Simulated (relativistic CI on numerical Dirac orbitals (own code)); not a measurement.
Forbidden transitions in Es⁵⁴⁺

Computed by Dirac-Coulomb-Breit CI, orbitals from a KLI potential per configuration, a model potential for QED, unscaled Slater integrals (own radial code, finite nucleus).

Configuration list (outside the closed core [Ar] 3d10): 4s2 4p6 4d9, 4s2 4p6 4d8 4f, 4s2 4p5 4d10, 4s2 4p5 4d9 4f, 4s 4p6 4d10, 4s 4p6 4d9 4f, 4s2 4p6 4d8 5s, 4s2 4p6 4d7 4f 5s, 4s2 4p6 4d8 5p, 4s2 4p6 4d8 5d, 4s2 4p5 4d9 5s. Double excitations out of closed p, d and f shells are left out; levels of such configurations are missing from the list, as are those of other unlisted configurations, and high levels can miss mixing partners.

```
λ vac (nm)                        Lower                         Upper  Type   A (s⁻¹)  log gf
    3.6392       4s2 4p6 4d9 2D_5/2 [1]   4s2 4p6 4d8 4f 2G°_9/2 [17]    M2  2.76e+05   -6.26
    13.223  4s2 4p6 4d8 4f 4H°_11/2 [9]   4s2 4p6 4d8 4f 2H°_9/2 [46]    M1  2.18e+05   -5.24
    13.265   4s2 4p6 4d8 4f 4G°_9/2 [7]  4s2 4p6 4d8 4f 2I°_11/2 [44]    M1  2.12e+05   -5.17
    13.571  4s2 4p6 4d8 4f 4H°_11/2 [9]  4s2 4p6 4d8 4f 2I°_11/2 [44]    M1  1.42e+06   -4.33
    13.699  4s2 4p6 4d8 4f 2G°_7/2 [10]   4s2 4p6 4d8 4f 2H°_9/2 [46]    M1  2.45e+05   -5.16
    14.145   4s2 4p6 4d8 4f 4F°_7/2 [5]   4s2 4p6 4d8 4f 2G°_9/2 [38]    M1  2.88e+05   -5.06
    14.316  4s2 4p6 4d8 4f 2H°_9/2 [12]   4s2 4p6 4d8 4f 2H°_9/2 [46]    M1  9.11e+05   -4.55
    14.948   4s2 4p6 4d8 4f 4G°_9/2 [7]   4s2 4p6 4d8 4f 2G°_9/2 [38]    M1  1.04e+06   -4.46
    15.007   4s2 4p6 4d8 4f 4F°_7/2 [5]   4s2 4p6 4d8 4f 4H°_9/2 [35]    M1  3.90e+05   -4.88
    15.123  4s2 4p6 4d8 4f 2I°_13/2 [6]  4s2 4p6 4d8 4f 2K°_13/2 [37]    M1  1.31e+06   -4.20
    15.337  4s2 4p6 4d8 4f 4H°_11/2 [9]   4s2 4p6 4d8 4f 2G°_9/2 [38]    M1  2.02e+05   -5.15
    15.387       4s2 4p6 4d9 2D_5/2 [1]        4s2 4p6 4d9 2D_3/2 [2]    M1  4.38e+06   -4.21
    15.802  4s2 4p6 4d8 4f 2I°_13/2 [6]  4s2 4p6 4d8 4f 4I°_11/2 [33]    M1  4.94e+06   -3.65
    15.914   4s2 4p6 4d8 4f 4G°_9/2 [7]   4s2 4p6 4d8 4f 4H°_9/2 [35]    M1  6.01e+05   -4.64
    16.137  4s2 4p6 4d8 4f 2G°_9/2 [17]   4s2 4p6 4d8 4f 4F°_9/2 [47]    M1  1.10e+06   -4.37
    16.356  4s2 4p6 4d8 4f 4H°_11/2 [9]   4s2 4p6 4d8 4f 4H°_9/2 [35]    M1  4.03e+06   -3.79
    16.587  4s2 4p6 4d8 4f 4H°_11/2 [9]  4s2 4p6 4d8 4f 4I°_11/2 [33]    M1  2.30e+05   -4.94
    16.826  4s2 4p6 4d8 4f 2H°_9/2 [12]   4s2 4p6 4d8 4f 2G°_9/2 [38]    M1  1.25e+06   -4.27
    18.060  4s2 4p6 4d8 4f 2H°_9/2 [12]   4s2 4p6 4d8 4f 4H°_9/2 [35]    M1  2.85e+05   -4.86
    18.342  4s2 4p6 4d8 4f 2H°_9/2 [12]  4s2 4p6 4d8 4f 4I°_11/2 [33]    M1  2.36e+05   -4.85
```

Terms are leading LS components. Brackets give the number of a level in order of energy, since labels repeat. The list gives strong lines, with weight on those to low levels, among the lowest 200 of 793 levels, so that lines to higher ones, which can be the strongest, are missing. Levels whose partners in the same complex of configurations lie outside the list can be far off, and so can their lines. Rates are taken at the computed energies, electric ones in the length gauge.

At this charge energies of transitions that change n are usually good to better than 1 %, and those within a shell (Δn = 0) to a few per cent.

LS names give the leading component of a level, which can be under half, so a name can repeat, a term be missing and a line seem to break the LS rules.

Time and hardware: the calculation behind this took 1.2 s on one thread of Arm Neoverse N1. The host was shared, so the time is rough.
